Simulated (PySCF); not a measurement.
Here is a job for PySCF.
```python
from pyscf import gto, scf, dft

mol = gto.Mole()
mol.atom = '''
    C    -0.00149191    0.04693566   -1.12182869
    Cl    0.00086957   -0.02735682    0.65386656
    H    -0.03217621    1.09066645   -1.41847283
    H     0.90554001   -0.42739850   -1.48323349
    H    -0.87919504   -0.47981606   -1.48305307
'''
mol.basis = '6-31g*'
mol.verbose = 4
mol.build()

mf = dft.RKS(mol)
mf.xc = 'pbe0'
mf.kernel()
```

Task: What Mulliken (on the basis functions themselves) charges in atom order does PBE0/6-31G* (PySCF) give?

Result: C1 -0.62, Cl2 -0.07, H3 0.23, H4 0.23, H5 0.23

Task: Predict the HOMO energy from PBE0/6-31G*.

Result: -8.37 eV

Task: What is the computed dipole moment (PBE0/6-31G*)?

Result: 2.06 D

Task: Predict the nuclear repulsion energy from PBE0/6-31G*.

Result: 51.4949 Eh
